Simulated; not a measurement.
Initial-state core-level shifts of the protactinium ion Pa+ when its valence configuration changes from [Rn] 5f2 7s2. Method: Dirac Kohn-Sham, PBEsol, spin-unpolarised, spherical densities, finite nucleus; open shells fill j = l - 1/2 first; Fermi nuclear charge, rms radius 5.6995 fm; computed with a radial shooting solver on a logarithmic mesh with Libxc functionals. Shifts are changes of the shell-averaged eigenvalues in eV (positive: less bound); the change of the density at the nucleus, which sets a Mossbauer isomer shift, is in e/bohr^3, on a base of 5.715e+06.

valence              2s       3s       4f      6p  density at nucleus
5f2 7s1 7p1      -0.934   -0.932   -0.933  -0.891              -155.3
5f1 6d1 7s2      -4.600   -4.962   -4.920  -2.180              +121.0
5f1 7s2 7p1      -7.307   -7.648   -7.589  -4.492              +186.8
5f3 7s1          +5.183   +5.437   +5.418  +3.222              -276.1
5f2 6d1 7s1      +1.487   +1.462   +1.453  +1.324              -193.6
5f2 7p2          -1.840   -1.838   -1.840  -1.749              -315.8
6d2 7s2          -9.669  -10.464  -10.347  -4.391              +254.5
5f3 7p1          +4.292   +4.555   +4.533  +2.315              -418.2
5f1 6d1 7s1 7p1  -5.528   -5.894   -5.853  -3.052               -47.3

Timing: 10 timed runs behind this needed 0.25 to 0.3 s of wall time each (median 0.28 s), on one thread (processor not recorded).
